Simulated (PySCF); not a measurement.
Cl2CrO2, singlet, geometry from GFN2-xTB (such geometries of metal compounds can be far from the true shape).

PySCF was given this input:
```python
from pyscf import gto, scf, dft

mol = gto.M(
    atom='''
Cr    0.361620   -0.063061    0.116552
O     1.440452   -0.592340   -0.864084
O     0.790453    0.203307    1.583117
Cl   -0.386161    1.668254   -0.644959
Cl   -1.174200   -1.396152    0.142046
''',
    basis='aug-cc-pvdz',
    charge=0,
    spin=0,
    verbose=4,
)

mf = dft.RKS(mol)
mf.xc = 'm062x'
mf = mf.density_fit(auxbasis='def2-universal-jkfit')
mf.kernel()
```

Problem. What does this run give for the HOMO energy, number of basis functions?

Solution. 
| Property | Value |
|---|---|
| HOMO energy | -11.03 eV |
| number of basis functions | 159 |

Problem. Roughly what does it cost on one core?

Solution. about 19 core-seconds (a rough figure).
